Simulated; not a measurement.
Hg, 80 electrons, occupied as [Kr] 4d10 4f14 5s2 5p5 5d10 6s2 7s1 (not the ground configuration). All-electron calculation, Dirac Kohn-Sham, B86b exchange with PBE correlation, spin-unpolarised, spherical densities, finite nucleus; open shells are shared between the two j in proportion to 2j + 1; Fermi nuclear charge, rms radius 5.4648 fm. Program: a radial shooting solver on a logarithmic mesh with Libxc functionals.

Radial electron density D(r) = 4 pi r^2 rho(r):

| r (bohr) | D(r) (e/bohr) |
|---|---|
| 0.002029 | 30.29 |
| 0.0024 | 37.50 |
| 0.002839 | 45.92 |
| 0.003359 | 55.51 |
| 0.003941 | 65.58 |
| 0.004662 | 76.79 |
| 0.005515 | 88.08 |
| 0.006524 | 98.67 |
| 0.007718 | 107.6 |
| 0.00913 | 113.8 |
| 0.0108 | 116.4 |
| 0.01278 | 115.4 |
| 0.01511 | 111.4 |
| 0.01788 | 106.3 |
| 0.02115 | 103.0 |
| 0.02502 | 104.7 |
| 0.02959 | 113.0 |
| 0.03501 | 126.6 |
| 0.04141 | 140.8 |
| 0.04899 | 148.9 |
| 0.05795 | 146.0 |
| 0.06855 | 133.7 |
| 0.08109 | 120.9 |
| 0.09592 | 118.2 |
| 0.1135 | 127.8 |
| 0.1332 | 138.5 |
| 0.1575 | 135.7 |
| 0.1863 | 113.9 |
| 0.2204 | 87.93 |
| 0.2607 | 77.39 |
| 0.3084 | 84.61 |
| 0.3649 | 91.96 |
| 0.4316 | 83.54 |
| 0.5106 | 61.83 |
| 0.604 | 40.57 |
| 0.7145 | 28.29 |
| 0.8452 | 23.24 |
| 0.9998 | 19.95 |
| 1.183 | 15.78 |
| 1.399 | 11.23 |
| 1.655 | 7.389 |
| 1.958 | 4.604 |
| 2.316 | 2.699 |
| 2.74 | 1.438 |
| 3.241 | 0.6762 |
| 3.834 | 0.2942 |
| 4.499 | 0.1631 |
| 5.322 | 0.1526 |
| 6.295 | 0.1746 |
| 7.447 | 0.1712 |
| 8.809 | 0.1270 |
| 10.42 | 0.06767 |
| 12.33 | 0.02638 |
| 14.58 | 0.007420 |
| 17.25 | 0.001445 |
| 20.41 | 0.0001864 |

D(r) has 5 maxima, at r = 0.0112, 0.0510, 0.142, 0.368, 6.77 bohr, and minima at 0.0220, 0.0914, 0.261, 4.95 bohr, inside which lie 2.03, 11.08, 30.06, 79.09 electrons.

Time and hardware: the run behind this took 0.25 s on one thread of Arm Neoverse N1. The host was shared with other jobs.
